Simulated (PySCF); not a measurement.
A GIAO shielding run with PySCF 2.14 (density fitting, scalar relativity only through the core potential, gas phase) on `[H][Sn]([H])([CH3])[SiH3]`, CH8SiSn:

```
{"job": {"kind": "nmr", "xc": "PBE0", "basis": {"default": "pcSseg-1", "Sn": "def2-TZVP"}}, "charge": 0, "multiplicity": 1}
Sn     0.755776     0.152434     0.534615
H      0.776388     0.149064     2.253787
H      2.383236     0.165565    -0.018873
C     -0.237252     1.937488    -0.154182
H      0.274596     2.825112     0.243258
H     -1.280968     1.943666     0.188966
H     -0.220034     1.976640    -1.252014
Si    -0.429464    -1.964042    -0.317980
H     -1.820616    -2.038951     0.227487
H      0.310414    -3.192473     0.106561
H     -0.512086    -1.954502    -1.811625
```

Hardware: 1 thread of an Arm Neoverse V1, shared host. The job also computes population analyses, field gradients.

(1) How large is the calculation?

(2) How long does it take?

(3) And these other runs on the same molecule and hardware: GIAO shielding at KT2/pcSseg-1 (def2-TZVP on Sn)?

Answers

(1) 50 electrons, 131 basis functions and 676 auxiliary functions.

(2) 14 s of wall time, with 12 SCF cycles and 4 response iterations. Times on a shared host scatter by some tens of per cent.

(3) KT2/pcSseg-1 (def2-TZVP on Sn): 131 functions, 15 s.
